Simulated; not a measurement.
Results of a calculation; reference values are marked as such.
Task: Mean orbital radii <r> (bohr) of the bohrium ion Bh3+, [Rn] 5f14 6d4, of relativity; Dirac values are averaged over j with weights 2j + 1. Spin-unpolarised spherical Kohn-Sham, BLYP, point nucleus unless stated (finite: rms radius 5.9733 fm), a radial shooting solver on a logarithmic mesh with Libxc functionals. A level marked "c x" has the speed of light scaled by that factor and shares open shells by 2j + 1; other Dirac levels either fill j = l - 1/2 first or share by 2j + 1.

shell  non-rel.
3d       0.1177
4s       0.3006
4p       0.2978
4d       0.2895
4f       0.2686
5s       0.5954
5p       0.6121
5d       0.6540
6s        1.293
5f       0.7869
6p        1.419
6d        1.861

Give the values at the level "Dirac, c x 1.25".

Result: 
shell  Dirac, c x 1.25  change of magnitude (%)
3d              0.1156                    -1.76
4s              0.2695                   -10.34
4p              0.2821                    -5.26
4d              0.2862                    -1.12
4f              0.2708                    +0.82
5s              0.5362                    -9.95
5p              0.5824                    -4.86
5d              0.6509                    -0.47
6s               1.150                   -11.07
5f              0.8128                    +3.30
6p               1.350                    -4.81
6d               1.895                    +1.81

Of two timed runs behind this, the shorter needed 0.1 s of wall time and the longer 0.17 s, on one thread (processor not recorded).
